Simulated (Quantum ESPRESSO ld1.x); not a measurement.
The uranium ion U19+, configuration [Xe] 4f14 5d5 (the NIST ground configuration). Method: scalar-relativistic Kohn-Sham, LDA (Slater exchange, Perdew-Zunger correlation), spin-polarised, spherical densities, point nucleus; open shells are filled with parallel spins first; computed with ld1.x of Quantum ESPRESSO 7.5.

Unscreened Slater integrals over Kohn-Sham orbitals (eV). They are taken over the spin-up orbitals.

integral    value
F0(5d,5d)  30.683
F2(5d,5d)  16.402
F4(5d,5d)  11.319
F0(5d,5p)  32.216
F2(5d,5p)  17.088
G1(5d,5p)  21.434
G3(5d,5p)  13.650
F0(5d,5s)  33.460
G2(5d,5s)  15.409
F0(5d,4f)  38.373
F2(5d,4f)  11.194
F4(5d,4f)  5.6091
G1(5d,4f)  3.2653
G3(5d,4f)  3.4631
G5(5d,4f)  2.9091
F0(5p,5p)  34.108
F2(5p,5p)  18.465
F0(5p,5s)  35.690
G1(5p,5s)  23.782
F0(5p,4f)  41.766
F2(5p,4f)  13.446
G2(5p,4f)  4.2049
G4(5p,4f)  3.8829
F0(5s,5s)  37.638
F0(5s,4f)  45.230
G3(5s,4f)  5.3349
F0(4f,4f)  70.388
F2(4f,4f)  36.365
F4(4f,4f)  23.495
F6(4f,4f)  17.113

Derived for the open shells (J is the average intra-shell exchange parameter used in DFT+U). 5d: Racah B = F2/49 - 5 F4/441 = 0.2064 eV, C = 35 F4/441 = 0.8983 eV, C/B = 4.35, F4/F2 = 0.690, J = (F2 + F4)/14 = 1.980 eV.

Timing: the run behind this took 0.94 s of wall time on one thread (processor not recorded).
